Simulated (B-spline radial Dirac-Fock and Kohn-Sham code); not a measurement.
Rf¹⁰⁰⁺: scattering cross sections and density moments

System: the Rf¹⁰⁰⁺ ion, configuration 1s2 2s2 (predicted ground configuration).

Level of theory: relativistic Hartree-Fock (Dirac-Fock) wave functions, averaged over the configuration; a radial atomic solver.

| Property | Result |
| --- | --- |
| Sum of ⟨r⟩ | 0.1119 bohr |
| Sum of ⟨r²⟩ | 0.005241 bohr² |
| Sum of ⟨1/r⟩ | 396.95 per bohr |
| Langevin diamagnetic susceptibility | -0.00415 × 10⁻⁶ cm³/mol |
| Lamb shielding (α²/3)Σ⟨1/r⟩ | 7046 ppm |

Coherent scattering is the Thomson cross section weighted by f₀², without anomalous dispersion; incoherent scattering is Klein-Nishina weighted by S. The Lamb formula is the non-relativistic shielding expression. Electron correlation is left out. A dash stands where the photon energy is too low for the impulse approximation behind that column.

```
hν (keV)  coherent (b)  incoherent (b)  incoherent per electron (b)
       5         10.63               –                            –
      10         10.58               –                            –
 17.4793         10.44               –                            –
      30         10.07               –                            –
     100         6.641               –                            –
     200         3.596               –                            –
     500         1.261          0.8411                        0.210
    1000        0.4277          0.7255                        0.181
```

Incoherent scattering overtakes coherent scattering between 500 and 1000 keV.

Values without a named source are computed, but for edge energies of neutral atoms, which are taken from tables.
